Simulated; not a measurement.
Problem. Coulomb parameter of the 5f shell of the einsteinium ion Es2+ in the model configuration [Rn] 5f9.5 7s1.5, as a second difference U = [E(n + 0.25) + E(n - 0.25) - 2 E(n)] / (0.25)^2 with all orbitals relaxed. "Bare": the charge of the atom changes with n. "Screened": the 7s shell takes up the change at fixed total charge, which measures U(5f,5f) + U(7s,7s) - 2 U(5f,7s). All-electron calculation, scalar-relativistic Kohn-Sham, BLYP, spin-unpolarised, spherical densities, finite nucleus; Fermi nuclear charge, rms radius 5.85 fm (estimated from 0.836 A^(1/3) + 0.57 fm). Program: a radial shooting solver on a logarithmic mesh with Libxc functionals. Estimate both.

Solution. U(bare) = 15.055 eV, U(screened by 7s) = 4.872 eV, against the Slater integral F0(5f,5f) = 22.973 eV with frozen orbitals.

Time and hardware: 5 timed runs behind this took 0.15 to 0.16 s of wall time each (median 0.15 s), on one thread (processor not recorded).
